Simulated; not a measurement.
Pa4+, configuration [Rn] 7s1 (not the ground configuration).

Method: scalar-relativistic Kohn-Sham, BLYP, spin-unpolarised, spherical densities, finite nucleus; Fermi nuclear charge, rms radius 5.6995 fm; computed with a radial shooting solver on a logarithmic mesh with Libxc functionals.

Energy parts (hartree):
| part | energy |
|---|---|
| total | -27189.0056 |
| kinetic | 31795.5109 |
| electron-nucleus | -68519.3881 |
| Hartree | 9996.9265 |
| exchange-correlation | -462.0549 |

Orbitals (lengths in bohr, moments of r in powers of bohr; r(max) is where P^2 peaks):
\begin{tabular}{lrrr}
orbital & occ. & eigenvalue (hartree) & r(max) \\ \hline
1s & 2 & -4150.588 & 0.008290 \\
2s & 2 & -774.2909 & 0.04913 \\
2p & 6 & -646.4093 & 0.04184 \\
3s & 2 & -196.0259 & 0.1390 \\
3p & 6 & -160.4041 & 0.1414 \\
3d & 10 & -128.8584 & 0.1155 \\
4s & 2 & -50.82667 & 0.3096 \\
4p & 6 & -39.17695 & 0.3304 \\
4d & 10 & -27.23901 & 0.3336 \\
4f & 14 & -14.52178 & 0.2906 \\
5s & 2 & -12.49482 & 0.6459 \\
5p & 6 & -8.90548 & 0.7170 \\
5d & 10 & -5.06450 & 0.8124 \\
6s & 2 & -3.17393 & 1.359 \\
6p & 6 & -2.23323 & 1.591 \\
6d & 0 & -1.28530 & 2.071 \\
7s & 1 & -1.17459 & 2.882 \\
7p & 0 & -0.91084 & 3.450 \\
\end{tabular}

The highest occupied level is 7s at -31.962 eV. The configuration is held as typed, so some empty levels lie below it. The density falls to 0.001 e/bohr^3 at r = 4.09 bohr. The electron density at the nucleus is 6.301e+06 e/bohr^3 (large components only). Summed over all electrons, <r^2> = 54.23 bohr^2, which gives a Langevin (diamagnetic) susceptibility term of -42.9 x 10^-6 cm^3/mol.

Run time: the calculation behind this took 0.13 s of wall time on one thread (processor not recorded).
